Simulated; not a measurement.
Species: Th IV. Configuration: [Xe] 4f14 5d10 5f1 6s1.5 6p6 6f0.5 (fractional occupations, a model configuration).

Calculated with a radial shooting solver on a logarithmic mesh with Libxc functionals: Dirac Kohn-Sham, PBEsol, spin-unpolarised, spherical densities, finite nucleus; open shells fill j = l - 1/2 first; Fermi nuclear charge, rms radius 5.7848 fm.

Energy parts (hartree):
total: -26513.1589
kinetic: 32056.9058
electron-nucleus: -67974.2597
Hartree: 9856.2546
exchange-correlation: -452.0596

Orbitals (lengths in bohr, moments of r in powers of bohr):
orbital  occ.  eigenvalue (hartree)       <r^4>      <r>   <1/r>  small-component weight
1s1/2       2             -4029.622   2.207e-07  0.01411   117.8                1.21e-01
2s1/2       2             -747.1700  0.00003027  0.05849   29.65                2.84e-02
2p1/2       2             -720.7160  0.00001739  0.04747   29.63                2.85e-02
2p3/2       4             -594.6348  0.00003172  0.05742   22.21                2.43e-02
3s1/2       2             -187.8210    0.001079   0.1522   10.81                9.70e-03
3p1/2       2             -175.6427   0.0009171   0.1431   10.73                9.67e-03
3p3/2       4             -146.7691    0.001422   0.1610   8.774                8.43e-03
3d3/2       4             -127.0516   0.0009059   0.1390   8.678                8.33e-03
3d5/2       6             -121.1229    0.001028   0.1444   8.274                8.01e-03
4s1/2       2             -47.79544     0.02221   0.3317   4.631                3.49e-03
4p1/2       2             -42.31893     0.02273   0.3304   4.524                3.39e-03
4p3/2       4             -34.87444     0.03402   0.3665   3.849                2.91e-03
4d3/2       4             -26.03127     0.03630   0.3644   3.667                2.71e-03
4d5/2       6             -24.65369     0.04065   0.3753   3.525                2.59e-03
4f5/2       6             -13.04950     0.04571   0.3677   3.248                2.25e-03
4f7/2       8             -12.69831     0.04834   0.3732   3.195                2.20e-03
5s1/2       2             -11.14768      0.4185   0.6985   2.036                1.09e-03
5p1/2       2              -9.05732      0.5104   0.7290   1.924                1.00e-03
5p3/2       4              -7.34994      0.7725   0.8086   1.676                8.40e-04
5d3/2       4              -4.28207       1.379   0.9157   1.450                6.54e-04
5d5/2       6              -4.03177       1.562   0.9444   1.398                6.19e-04
6s1/2     1.5              -2.51189       9.772    1.536  0.8637                2.67e-04
6p1/2       2              -1.90644       15.17    1.703  0.7703                2.17e-04
6p3/2       4              -1.61060       23.46    1.901  0.6771                1.76e-04
5f5/2       1              -0.97026       14.65    1.512  0.8695                2.58e-04
5f7/2       0              -0.94549       15.93    1.543  0.8509                2.48e-04
6f5/2     0.5              -0.37278        1239    5.119  0.2490                3.06e-05
6f7/2       0              -0.37048        1277    5.161  0.2474                3.04e-05

The highest occupied level is 6f5/2 at -10.144 eV. The configuration is held as typed, so some empty levels lie below it. The density falls to 0.001 e/bohr^3 at r = 3.87 bohr.

The calculation behind this needed 0.27 s of wall time on one thread of Arm Neoverse N1. The host was shared, so the time is rough.
